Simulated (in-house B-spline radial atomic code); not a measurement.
Whole-atom quantities along the 46-electron series, configuration [Kr] 4d10. Computed with an all-electron radial atomic-structure program (B-spline basis): non-relativistic Hartree-Fock, average of the configuration, point nuclei.

This level leaves out relativity, spin-orbit splitting included, which matters for heavy ions.

```
  ion   Z  E/Z² (Eh)  Σ<r²> (bohr²)  n(0)/Z³ (bohr⁻³)  Lamb diamagnetic shielding (ppm)  repulsion over attraction
Ta27+  73    -2.7152         5.2648           0.71551                           7979.82                     0.1182
 W28+  74    -2.7251         5.0496            0.7159                           8106.49                    0.11689
Re29+  75    -2.7347         4.8478           0.71628                           8233.15                    0.11561
Os30+  76    -2.7441         4.6582           0.71665                            8359.8                    0.11435
Ir31+  77    -2.7534         4.4799           0.71702                           8486.44                    0.11312
Pt32+  78    -2.7624         4.3118           0.71738                           8613.07                    0.11191
Au33+  79          ?              ?                 ?                                 ?                          ?
Hg34+  80    -2.7798         4.0035           0.71807                            8866.3                    0.10955
Tl35+  81    -2.7883         3.8619           0.71841                           8992.91                    0.10841
Pb36+  82    -2.7966         3.7279           0.71874                           9119.51                    0.10729
Bi37+  83    -2.8047         3.6008           0.71906                           9246.11                    0.10619
Po38+  84    -2.8126         3.4803           0.71938                            9372.7                    0.10511
At39+  85          ?              ?                 ?                                 ?                          ?
Rn40+  86    -2.8281          3.257           0.71999                           9625.86                    0.10301
Fr41+  87    -2.8355         3.1535           0.72029                           9752.43                    0.10199
Ra42+  88    -2.8429          3.055           0.72058                              9879                    0.10099
Ac43+  89          ?              ?                 ?                                 ?                          ?
Th44+  90    -2.8571         2.8715           0.72115                           10132.1                   0.099035
Pa45+  91     -2.864         2.7859           0.72142                           10258.7                   0.098086
```

Task: Fill in the row of Au33+.

Result: E/Z² (Eh): -2.7712; Σ<r²> (bohr²): 4.1533; n(0)/Z³ (bohr⁻³): 0.71773; Lamb diamagnetic shielding (ppm): 8739.69; repulsion over attraction: 0.11072.

Task: Fill in the row of At39+.

Result: E/Z² (Eh): -2.8204; Σ<r²> (bohr²): 3.3658; n(0)/Z³ (bohr⁻³): 0.71969; Lamb diamagnetic shielding (ppm): 9499.28; repulsion over attraction: 0.10405.

Task: Fill in the row of Ac43+.

Result: E/Z² (Eh): -2.8501; Σ<r²> (bohr²): 2.961; n(0)/Z³ (bohr⁻³): 0.72087; Lamb diamagnetic shielding (ppm): 10005.6; repulsion over attraction: 0.1.

Task: With what power of Z does the column «Σ<r²> (bohr²)» change over this range?

Result: A fit of the logarithm of its size against log Z from Z = 73 to 91 has slope -2.88. Unscreened non-relativistic hydrogenic orbitals would give -2.

Time and hardware: 19 timed runs behind this took 0.04 to 0.07 s of wall time each (median 0.05 s), on one thread (processor not recorded).
